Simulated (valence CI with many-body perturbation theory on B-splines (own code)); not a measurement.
# Mt CIV: electric-dipole lines

Level of theory: relativistic CI+MBPT: four valence electrons over a frozen Dirac-Fock core [He], a basis of 11 s, 11 p, 10 d, 8 f, 5 g, 2 h functions for each j, with the one-electron correlation potential Σ1, the two-electron term Σ2, the three-electron term Σ3, Breit, model QED; selected CI, second order for the rest, scaled by the run's own slope (own B-spline code, finite nucleus).

No measured spectrum was set against this ion. As an estimate, large intervals hold to a few tenths of a per cent, small ones and those within an open d or f shell to about a per cent. Among the levels kept, up to 1400 cm⁻¹ of a level comes from second order outside the variational space, and about a tenth of that is noise between levels of different J, which matters for small intervals.

Lines 101 to 150 of 600 in falling wavelength, among levels below 41829 eV, chosen from the strongest by gf and those to the six lowest levels. Wavelengths and rates use the calculated energies. Electric multipoles are in the length gauge with retardation, E1 and E2 with the static RPA response of the core. Weak lines are less certain than strong ones. Lines between different terms over intervals too small for the method are left out, as are lines whose strength nearly cancels. Where a level lies close to another of its J and parity, the split of strength between their lines is uncertain. The highest levels of a list are the least certain.

Levels are named by their leading jj configuration (3d3/2^4 stands for four electrons in 3d with j = 3/2), which in mixed levels can hold well under half, so a name can repeat and another be missing. Letters in brackets count levels of one name in rising energy.

| λ vac (nm) | Upper | Lower | A (s⁻¹) | log gf | Branch % |
| --- | --- | --- | --- | --- | --- |
| 0.4254 | (2s^2 2p3/2 3d5/2) J=1 | (2s^2 2p1/2 4p3/2) J=1 | 1.22e+13 | -1.00 | 0.3 |
| 0.4254 | (2s^2 2p1/2 5s) J=0 | (2s^2 2p1/2 4p3/2) J=1 | 1.60e+14 | -0.36 | 22.4 |
| 0.4253 | (2s^2 2p1/2 5s) J=1 | (2s^2 2p1/2 4p3/2) J=2 | 6.97e+13 | -0.25 | 1.6 |
| 0.4252 | (2s 2p1/2 2p3/2 3d3/2) J=2 [d] | (2s 2p1/2 2p3/2 3p1/2) J=1 [c] | 4.62e+13 | -0.20 | 0.4 |
| 0.4252 | (2s 2p1/2 2p3/2 3d3/2) J=1 [d] | (2s 2p1/2 2p3/2 3p1/2) J=1 [c] | 3.28e+13 | -0.57 | 0.3 |
| 0.4250 | (2s^2 2p1/2 5s) J=1 | (2s^2 2p1/2 4p3/2) J=1 | 1.43e+13 | -0.93 | 0.3 |
| 0.4247 | (2s 2p1/2 2p3/2 3p3/2) J=1 [b] | (2s 2p1/2 2p3/2 3s) J=1 [b] | 5.12e+12 | -1.38 | 0.3 |
| 0.4241 | (2s 2p1/2 2p3/2 3d3/2) J=2 [b] | (2s 2p1/2 2p3/2 3p1/2) J=2 [b] | 4.22e+13 | -0.25 | 0.4 |
| 0.4233 | (2s 2p1/2 2p3/2 3d3/2) J=0 [b] | (2s 2p1/2 2p3/2 3p1/2) J=1 [c] | 4.35e+13 | -0.93 | 0.3 |
| 0.4214 | (2s 2p1/2 2p3/2 3d3/2) J=1 [b] | (2s 2p1/2 2p3/2 3p1/2) J=2 [b] | 5.19e+13 | -0.38 | 0.5 |
| 0.4169 | (2s 2p1/2^2 3p3/2) J=1 | (2s 2p1/2^2 3s) J=0 | 6.60e+13 | -0.29 | 4.3 |
| 0.4167 | (2s 2p1/2^2 3d3/2) J=1 | (2s 2p1/2^2 3p1/2) J=0 | 4.91e+13 | -0.42 | 3.7 |
| 0.4167 | (2s^2 2p3/2 3d3/2) J=2 | (2s^2 2p3/2 3p1/2) J=1 | 3.52e+13 | -0.34 | 0.4 |
| 0.4167 | (2s 2p1/2 2p3/2 3p3/2) J=2 [a] | (2s 2p1/2 2p3/2 3s) J=2 [b] | 2.68e+13 | -0.46 | 2.8 |
| 0.4164 | (2s^2 2p3/2 3d3/2) J=2 | (2s^2 2p3/2 3p1/2) J=2 | 3.52e+13 | -0.34 | 0.4 |
| 0.4161 | (2s 2p1/2 2p3/2 3d3/2) J=3 [a] | (2s 2p1/2 2p3/2 3p1/2) J=3 | 7.98e+12 | -0.84 | 0.3 |
| 0.4156 | (2s 2p1/2^2 3d3/2) J=1 | (2s 2p1/2^2 3p1/2) J=1 | 2.51e+13 | -0.71 | 1.9 |
| 0.4154 | (2s 2p1/2^2 3d3/2) J=2 | (2s 2p1/2^2 3p1/2) J=1 | 7.36e+13 | -0.02 | 4.9 |
| 0.4151 | (2s 2p1/2 2p3/2 3p3/2) J=1 [a] | (2s 2p1/2 2p3/2 3s) J=1 [a] | 7.68e+13 | -0.23 | 7.3 |
| 0.4150 | (2s^2 2p3/2 3d3/2) J=3 | (2s^2 2p3/2 3p1/2) J=2 | 7.19e+13 | 0.11 | 0.8 |
| 0.4149 | (2s 2p1/2 2p3/2 3p3/2) J=3 [a] | (2s 2p1/2 2p3/2 3s) J=3 | 1.27e+12 | -1.64 | 0.6 |
| 0.4142 | (2s 2p1/2 2p3/2 3d3/2) J=2 [a] | (2s 2p1/2 2p3/2 3p1/2) J=2 [a] | 3.36e+13 | -0.36 | 1.0 |
| 0.4139 | (2s^2 2p3/2 3d3/2) J=1 | (2s^2 2p3/2 3p1/2) J=1 | 5.89e+13 | -0.34 | 0.5 |
| 0.4136 | (2s 2p1/2 2p3/2 3p3/2) J=3 [c] | (2s 2p1/2 2p3/2 3s) J=2 [c] | 8.97e+13 | 0.21 | 5.5 |
| 0.4136 | (2s^2 2p3/2 3d3/2) J=1 | (2s^2 2p3/2 3p1/2) J=2 | 1.23e+13 | -1.03 | 0.1 |
| 0.4136 | (2s 2p1/2 2p3/2 3p3/2) J=2 [c] | (2s 2p1/2 2p3/2 3s) J=1 [c] | 8.29e+13 | 0.03 | 4.3 |
| 0.4134 | (2s^2 2p1/2 3d3/2) J=2 | (2s^2 2p1/2 3p1/2) J=1 | 7.44e+13 | -0.02 | 5.4 |
| 0.4132 | (2s 2p1/2 2p3/2 3d3/2) J=2 [c] | (2s 2p1/2 2p3/2 3p1/2) J=1 [b] | 5.14e+13 | -0.18 | 2.1 |
| 0.4132 | (2s 2p1/2 2p3/2 3p3/2) J=2 [b] | (2s 2p1/2 2p3/2 3s) J=2 [b] | 4.82e+13 | -0.21 | 4.8 |
| 0.4131 | (2s 2p1/2 2p3/2 3d3/2) J=2 [a] | (2s 2p1/2 2p3/2 3p1/2) J=1 [a] | 3.69e+13 | -0.33 | 1.2 |
| 0.4131 | (2s 2p1/2 2p3/2 3d3/2) J=3 [a] | (2s 2p1/2 2p3/2 3p1/2) J=2 [a] | 6.43e+13 | 0.06 | 2.5 |
| 0.4130 | (2s 2p1/2 2p3/2 3d3/2) J=3 [c] | (2s 2p1/2 2p3/2 3p1/2) J=2 [c] | 7.18e+13 | 0.11 | 4.5 |
| 0.4130 | (2s 2p1/2 2p3/2 3d3/2) J=2 [c] | (2s 2p1/2 2p3/2 3p1/2) J=2 [c] | 2.05e+13 | -0.58 | 0.8 |
| 0.4129 | (2s 2p1/2 2p3/2 3p3/2) J=2 [c] | (2s 2p1/2 2p3/2 3s) J=2 [c] | 1.36e+13 | -0.76 | 0.7 |
| 0.4127 | (2s 2p1/2 2p3/2 3d3/2) J=1 [a] | (2s 2p1/2 2p3/2 3p1/2) J=2 [a] | 1.09e+13 | -1.08 | 0.4 |
| 0.4125 | (2s^2 2p3/2 3p3/2) J=1 | (2s^2 2p3/2 3s) J=1 | 8.62e+13 | -0.18 | 50.6 |
| 0.4121 | (2s 2p1/2 2p3/2 3d3/2) J=4 | (2s 2p1/2 2p3/2 3p1/2) J=3 | 7.50e+13 | 0.23 | 13.2 |
| 0.4120 | (2s 2p1/2 2p3/2 3p3/2) J=2 [a] | (2s 2p1/2 2p3/2 3s) J=1 [a] | 3.60e+13 | -0.34 | 3.8 |
| 0.4116 | (2s^2 2p3/2 3d3/2) J=0 | (2s^2 2p3/2 3p1/2) J=1 | 7.21e+13 | -0.74 | 0.8 |
| 0.4116 | (2s 2p1/2 2p3/2 3d3/2) J=1 [a] | (2s 2p1/2 2p3/2 3p1/2) J=1 [a] | 6.31e+13 | -0.32 | 2.4 |
| 0.4113 | (2s 2p1/2 2p3/2 3d3/2) J=1 [c] | (2s 2p1/2 2p3/2 3p1/2) J=0 | 5.02e+13 | -0.42 | 1.0 |
| 0.4110 | (2s 2p1/2 2p3/2 3d3/2) J=1 [c] | (2s 2p1/2 2p3/2 3p1/2) J=1 [b] | 1.26e+13 | -1.02 | 0.2 |
| 0.4109 | (2s 2p1/2 2p3/2 3p3/2) J=3 [b] | (2s 2p1/2 2p3/2 3s) J=2 [b] | 3.96e+13 | -0.15 | 4.5 |
| 0.4107 | (2s 2p1/2 2p3/2 3d3/2) J=3 [b] | (2s 2p1/2 2p3/2 3p1/2) J=3 | 3.45e+13 | -0.21 | 0.3 |
| 0.4105 | (2s^2 2p3/2 3p3/2) J=3 | (2s^2 2p3/2 3s) J=2 | 1.05e+14 | 0.27 | 62.0 |
| 0.4104 | (2s 2p1/2 2p3/2 3p3/2) J=4 | (2s 2p1/2 2p3/2 3s) J=3 | 1.05e+14 | 0.38 | 78.4 |
| 0.4102 | (2s 2p1/2 2p3/2 3d3/2) J=0 [a] | (2s 2p1/2 2p3/2 3p1/2) J=1 [a] | 7.71e+13 | -0.71 | 9.7 |
| 0.4102 | (2s 2p1/2 2p3/2 3p3/2) J=3 [a] | (2s 2p1/2 2p3/2 3s) J=2 [a] | 1.04e+14 | 0.26 | 51.8 |
| 0.4102 | (2s^2 2p3/2 3p3/2) J=1 | (2s^2 2p3/2 3s) J=2 | 1.78e+13 | -0.87 | 10.5 |
| 0.4099 | (2s 2p1/2 2p3/2 3p3/2) J=0 [b] | (2s 2p1/2 2p3/2 3s) J=1 [c] | 9.57e+12 | -1.62 | 0.9 |

Timing: the run behind this took 1.7 min of wall time on one thread of Arm Neoverse V1. The host was shared, so the time is rough.
